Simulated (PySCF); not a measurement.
**How methods differ on the ionisation energy of U⁸¹⁺**

U⁸¹⁺ [Ne] 3s1 (2S) → U⁸²⁺ [Ne] (1S), as a difference of total energies. Calculation: PySCF 2.14, in an even-tempered Gaussian basis (16 s from 30 bohr⁻², ratio 2.5; 12 p from 38 bohr⁻², ratio 2.5; 4 d from 140 bohr⁻², ratio 2.7; 4 f from 210 bohr⁻², ratio 2.7); the spin-free X2C one-electron Hamiltonian (Gaussian nucleus). Correlated levels: outer shells: 1s2 frozen; virtual orbitals above 40 to 60 times the deepest correlated orbital energy dropped. The calculations carry no spin-orbit coupling.

```
                method  ionisation energy (eV)
                   UHF                 12179.2
    MP2 (outer shells)                 12180.0
SCS-MP2 (outer shells)                 12179.9
   CCSD (outer shells)                 12180.0
CCSD(T) (outer shells)                 12180.0
```

Breit and QED terms and the two-electron picture change are absent.

For comparison: 12160 ± 160 eV (theoretical estimate listed by NIST; NIST Atomic Spectra Database, ionization energies).
